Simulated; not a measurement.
PBE against PBE0 for BI3. Each level is taken at its own relaxed geometries (where no basis is named, def2-TZVP with def2 ECPs; DFT functionals carry a dispersion term only where D3 is named).

The structure compared is the lowest at PBE0 among those that both levels reach and that pass the checks made (modes over 15 cm⁻¹, clear bonding, no singlet with degenerate open orbitals and, where defined, T1 under 0.022 for singlets or 0.03 for open shells and <S²> within 0.1 of the pure value). Its geometry at PBE0:

```xyz
4

B     -0.0002     0.0000    -0.0004
I      1.9968    -0.3091    -0.6136
I     -0.7109    -0.9022     1.7719
I     -1.2857     1.2114    -1.1578
```
Charge 0, spin multiplicity 1.

```json
[
 {"quantity": "mean I–B bond of the singlet (Å)", "PBE": "[?]", "r2SCAN": "2.119", "B3LYP (VWN5)": "2.130", "PBE0": "2.112"},
 {"quantity": "highest mode of the singlet (cm⁻¹)", "PBE": "[?]", "r2SCAN": "704", "B3LYP (VWN5)": "690", "PBE0": "724"},
 {"quantity": "harmonic zero-point energy of the singlet (kcal/mol)", "PBE": "[?]", "r2SCAN": "3.04", "B3LYP (VWN5)": "2.99", "PBE0": "3.10"}
]
```

### Question
Estimate the withheld PBE values from the levels shown.

### Answer

- mean I–B bond of the singlet (Å), PBE: 2.126
- highest mode of the singlet (cm⁻¹), PBE: 692
- harmonic zero-point energy of the singlet (kcal/mol), PBE: 2.97

PBE − PBE0: mean I–B bond of the singlet (Å) +0.014; highest mode of the singlet (cm⁻¹) -32; harmonic zero-point energy of the singlet (kcal/mol) -0.13.

From some starts the two end differently, for example:
- multiplicity 3: PBE gives same bonds, pyramidal, angles summing to 334° (C3v minimum); PBE0 gives formed I–I, centre pyramidal, angles summing to 328° (bonds: 3 B–I, 1 I–I) (Cs minimum, +65.9 kcal/mol above the structure compared).

Open shells are unrestricted. Singlets are unrestricted at PBE, r2SCAN, B3LYP (VWN5), PBE0. Only some starts were tried; other isomers or loose complexes may lie lower. Multiplicity 5 is left out (unconverged or unlike at the two levels, or too high above the lowest end found). Modes are matched by rank, not by symmetry. The multiplicity alone is fixed; the levels may sit in different spatial states. 

PBE0 is itself an approximate functional, so these are differences between two approximations. Differences are taken before rounding.
Like structures have the same bonds, angles within 12° and torsions within 30°; open shells and d-metal species must also agree within 0.045 Å and 12 % in the top mode, and such a diatomic may not be both longer by over 0.015 Å and stiffer by over 3 % at one level, to screen out the grossest mismatches of electronic state.
Spin–orbit coupling is left out, which matters for heavy atoms.
Bonds are judged by distance (1.2 times the sum of covalent radii, 1.32 for bridging hydrogen, 1.5 where pieces are held stiffly; atoms across a flat four-ring of two O, N, S or halogen bridges, and doubly bridged s-block atoms, are not joined).
